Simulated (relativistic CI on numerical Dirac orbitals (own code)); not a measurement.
Energy levels of Lv XLIII

Computed by Dirac-Coulomb-Breit CI, KLI orbitals optimised for each configuration, QED by a radiative potential, unscaled Slater integrals (own radial code, finite nucleus).

Configurations in the expansion (outside the closed core [Kr] 4d10 4f14): 5s2 5p6 5d6, 5s2 5p6 5d5 5f, 5s2 5p5 5d7, 5s2 5p4 5d8, 5s2 5p6 5d5 5g, 5s2 5p6 5d5 6s, 5s 5p6 5d7, 5s2 5p6 5d4 5f 6s, 5s2 5p6 5d5 6p, 5s2 5p6 5d4 6s2, 5p6 5d8, 5s2 5p6 5d5 6d, 5s2 5p6 5d5 7s, 5s 5p6 5d5 6s2, 5s 5p6 5d6 6s, 5p6 5d7 6s. Levels of other configurations are missing.

```csv
No.,Configuration,Term,J,E (cm⁻¹),%,Lifetime (s),jj configuration (%)
41,5s2 5p6 5d5 5f,3P°,0,1827923,44,3.80e-09,5d5/2 5f5/2 (95)
42,5s2 5p5 5d7,3G°,5,1835273,41,3.83e-11,5p3/2^3 5d5/2^3 (88)
43,5s2 5p5 5d7,3D°,3,1843203,45,3.80e-11,5p3/2^3 5d5/2^3 (89)
44,5s2 5p5 5d7,3P°,0,1846541,58,4.74e-11,5p3/2^3 5d5/2^3 (96)
45,5s2 5p5 5d7,3P°,2,1858596,23,2.55e-11,5p3/2^3 5d5/2^3 (64)
46,5s2 5p5 5d7,3F°,4,1873835,26,4.00e-11,5p3/2^3 5d5/2^3 (52)
47,5s2 5p5 5d7,3P°,2,1910188,33,3.90e-11,5p3/2^3 5d5/2^3 (95)
48,5s2 5p5 5d7,3F°,4,1914662,44,4.38e-11,5p3/2^3 5d5/2^3 (81)
49,5s2 5p6 5d5 5f,3H°,6,1924069,29,1.32e-09,5d5/2 5f7/2 (95)
50,5s2 5p5 5d7,3D°,3,1949936,44,3.59e-11,5p3/2^3 5d5/2^3 (81)
51,5s2 5p5 5d7,3D°,3,1958202,29,1.57e-12,5p3/2^3 5d5/2^3 (71)
52,5s2 5p5 5d7,3F°,4,1967994,16,1.60e-12,5p3/2^3 5d5/2^3 (39)
53,5s2 5p5 5d7,1P°,1,1975028,20,1.79e-11,5p3/2^3 5d5/2^3 (60)
54,5s2 5p5 5d7,3P°,1,1984781,21,1.75e-12,5p3/2^3 5d5/2^3 (68)
55,5s2 5p6 5d5 5f,3G°,5,1990040,19,1.42e-12,5d5/2 5f7/2 (68)
56,5s2 5p6 5d5 5f,3D°,2,1998588,18,1.56e-12,5d5/2 5f7/2 (54)
57,5s2 5p6 5d5 5f,3G°,3,2000600,17,1.53e-12,5d5/2 5f7/2 (60)
58,5s2 5p6 5d5 5f,3D°,1,2056996,28,1.56e-12,5d5/2 5f7/2 (52)
59,5s2 5p6 5d5 5f,5I°,4,2136263,19,4.21e-10,5d3/2^3 5d5/2^2 5f5/2 (95)
60,5s2 5p6 5d5 5f,3G°,3,2138102,20,1.92e-10,5d3/2^3 5d5/2^2 5f5/2 (93)
61,5s2 5p6 5d5 5f,7F°,2,2144148,22,5.98e-11,5d3/2^3 5d5/2^2 5f5/2 (92)
62,5s2 5p6 5d5 5f,3P°,0,2146307,28,3.84e-10,5d3/2^3 5d5/2^2 5f5/2 (89)
63,5s2 5p6 5d5 5f,7F°,1,2149566,26,3.80e-11,5d3/2^3 5d5/2^2 5f5/2 (93)
64,5s2 5p6 5d5 5f,5I°,5,2157618,24,2.31e-10,5d3/2^3 5d5/2^2 5f5/2 (95)
65,5s2 5p6 5d5 5f,3K°,6,2160089,28,5.05e-10,5d3/2^3 5d5/2^2 5f5/2 (96)
66,5s2 5p6 5d5 5f,3I°,5,2163232,19,2.55e-10,5d3/2^3 5d5/2^2 5f5/2 (95)
67,5s2 5p6 5d5 5f,5G°,3,2164286,21,3.26e-11,5d3/2^3 5d5/2^2 5f5/2 (94)
68,5s2 5p6 5d5 5f,3G°,4,2167282,19,1.67e-10,5d3/2^3 5d5/2^2 5f5/2 (94)
69,5s2 5p6 5d5 5f,5G°,2,2169360,44,5.67e-10,5d3/2^3 5d5/2^2 5f5/2 (95)
70,5s2 5p6 5d5 5f,3K°,7,2176897,31,1.09e-08,5d3/2^3 5d5/2^2 5f5/2 (96)
71,5s2 5p6 5d5 5f,3F°,3,2179116,23,2.10e-10,5d3/2^3 5d5/2^2 5f5/2 (97)
72,5s2 5p6 5d5 5f,3F°,2,2187473,19,4.05e-10,5d3/2^3 5d5/2^2 5f5/2 (93)
73,5s2 5p6 5d5 5f,3I°,6,2192143,18,1.54e-09,5d3/2^3 5d5/2^2 5f5/2 (94)
74,5s2 5p6 5d5 5f,3H°,5,2192795,24,8.92e-11,5d3/2^3 5d5/2^2 5f5/2 (93)
75,5s2 5p6 5d5 5f,3H°,4,2194193,33,2.10e-10,5d3/2^3 5d5/2^2 5f5/2 (94)
76,5s2 5p6 5d5 5f,3L°,8,2195462,26,,5d3/2^3 5d5/2^2 5f5/2 (97)
77,5s2 5p6 5d5 5f,3H°,6,2200915,33,2.19e-09,5d3/2^3 5d5/2^2 5f5/2 (92)
78,5s2 5p6 5d5 5f,3G°,4,2202270,19,1.27e-10,5d3/2^3 5d5/2^2 5f5/2 (95)
79,5s2 5p6 5d5 5f,3P°,0,2202756,62,2.85e-09,5d3/2^3 5d5/2^2 5f5/2 (95)
80,5s2 5p5 5d7,5G°,5,2202868,54,4.27e-11,5p3/2^3 5d3/2^3 5d5/2^4 (92)
81,5s2 5p6 5d5 5f,3P°,1,2203305,27,6.57e-11,5d3/2^3 5d5/2^2 5f5/2 (92)
82,5s2 5p6 5d5 5f,3F°,2,2212936,27,6.97e-11,5d3/2^3 5d5/2^2 5f5/2 (88)
83,5s2 5p5 5d7,5F°,4,2215830,31,3.54e-11,5p3/2^3 5d3/2^3 5d5/2^4 (71)
84,5s2 5p6 5d5 5f,3D°,3,2216159,18,8.42e-11,5d3/2^3 5d5/2^2 5f5/2 (68)
85,5s2 5p5 5d7,3H°,6,2218870,38,6.17e-11,5p3/2^3 5d3/2^3 5d5/2^4 (85)
```

Energies count from the lowest computed level; ° marks odd parity; lifetimes are radiative, by E1, M1, E2, M2 decay to levels of this space only. Filled j subshells are mostly left out of the jj labels.

The mean weight of the leading LS term, summed over parents, in these 45 levels is 29 %, and that of the leading jj configuration (from the same eigenvectors) 84 %, so jj coupling describes them better and the LS labels are nominal.

At this charge energies of transitions that change n are usually good to better than 1 %, and those within a shell (Δn = 0) to a few per cent.

LS names give the leading component of a level, which can be under half, so a name can repeat, a term be missing and a line seem to break the LS rules.

Cost: the calculation behind this took 5.4 s of wall time on one thread (processor not recorded).
